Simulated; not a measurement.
Ligand exchange: CuF + C3H6I2 → CuI + C3H6FI

Species: CuF (fluorocopper), singlet; C3H6I2 `CC(I)CI`, singlet; CuI, singlet; C3H6FI `CC(I)CF`, singlet. The partners trade F for I: Cu–F and C–I bonds give way to Cu–I and C–F.

Shapes, held fixed at every level: PBE0-D4/def2-TZVP. Flexible molecules stand in one conformer, not always the lowest. Programs: an electronic-structure code. Electronic energies: no zero-point or thermal term.

Task: Estimate ΔE of this reaction.

Result: wB97M-V/def2-TZVPP gives ΔE = -105.8 kJ/mol; the levels span -146.7 to -90.2. The median of the levels is -104.5. No measured value is set beside it here. For atoms past krypton def2 sets carry core potentials with scalar relativity.

```csv
level,kind,ΔE (kJ/mol)
HF/def2-TZVPP,Hartree–Fock,-146.7
PBE-D4/def2-TZVPP,GGA,-90.2
r2SCAN-D4/def2-TZVPP,meta-GGA,-100.1
B3LYP-D4/def2-TZVPP,global hybrid,-98.3
PBE0-D4/def2-TZVPP,global hybrid,-108.4
wB97X-V/def2-TZVPP,range-separated hybrid,-104.5
wB97M-V/def2-TZVPP,range-separated hybrid,-105.8
```

Time and hardware: 31 timed runs behind this (inputs of 2 to 11 atoms) needed 0.45 s to 5.7 min of wall time each (median 4.1 s), on 2 to 4 threads of various AMD EPYC and Arm Neoverse processors, plus one NVIDIA H100 GPU for 8 of the runs. The hosts and some GPUs were shared, and the program was a development build.
